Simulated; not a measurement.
Species: Cu4+. Configuration: [Ne] 3s2 3p5.75 3d7 4s0.25 (fractional occupations, a model configuration). All-electron calculation, scalar-relativistic Kohn-Sham, HCTH/407, spin-polarised, spherical densities, finite nucleus; open shells are filled with parallel spins first; Fermi nuclear charge, rms radius 3.8823 fm. Program: a radial shooting solver on a logarithmic mesh with Libxc functionals.

Local quantities along the radius. ELF = 1/(1 + alpha^2) is the electron localisation function; alpha = (tau - tau_W)/tau_unif compares the Pauli kinetic energy density with that of the uniform gas (summed over spins); s = |grad rho|/(2 (3 pi^2)^(1/3) rho^(4/3)) is the reduced gradient; -r V(r) is the screened charge that the Kohn-Sham potential of spin up presents (atomic units). tau is taken from the large components.

r (bohr)    ELF    alpha       s  -r V(r)
0.002911  1.000  0.01786  0.4728    28.68
0.003761  1.000  0.01872  0.4594    28.59
0.004897  1.000  0.02019  0.4525    28.46
0.006326  1.000  0.02240  0.4522    28.30
0.008171  0.999  0.02579  0.4583    28.10
0.01064   0.999  0.03132  0.4719    27.84
0.01374   0.998  0.04013  0.4936    27.50
0.01775   0.997  0.05539  0.5258    27.09
0.02312   0.993  0.08513  0.5728    26.54
0.02986   0.979   0.1449  0.6342    25.89
0.03889   0.925   0.2854  0.7107    25.08
0.05023   0.732   0.6053  0.7700    24.11
0.06489   0.409    1.203  0.7269    22.95
0.08449   0.286    1.580  0.4981    21.61
0.1091    0.447    1.112  0.3080    20.16
0.141     0.712   0.6357  0.3232    18.54
0.1836    0.812   0.4813  0.4673    16.71
0.2371    0.694   0.6639  0.6581    14.84
0.3088    0.287    1.577  0.6973    12.82
0.3989    0.251    1.725  0.3170    10.96
0.5152    0.615   0.7910  0.2414    9.184
0.6709    0.777   0.5351  0.4280    7.524
0.8667    0.724   0.6181  0.6906    6.257
1.128     0.471    1.059   1.106    5.393
1.458     0.165    2.253   1.724    4.810
1.883     0.051    4.306   2.572    4.516
2.452     0.032    5.504   4.269    4.247
3.167     0.038    5.010   8.213    4.384
4.091     0.035    5.223   21.60    4.412

On this mesh the ELF has minima near r = 0.084, 0.35 bohr, which separate the shells, and maxima near 0.18 (0.81), 0.67 (0.78).

Timing: the calculation behind this needed 0.22 s on one thread (processor not recorded).
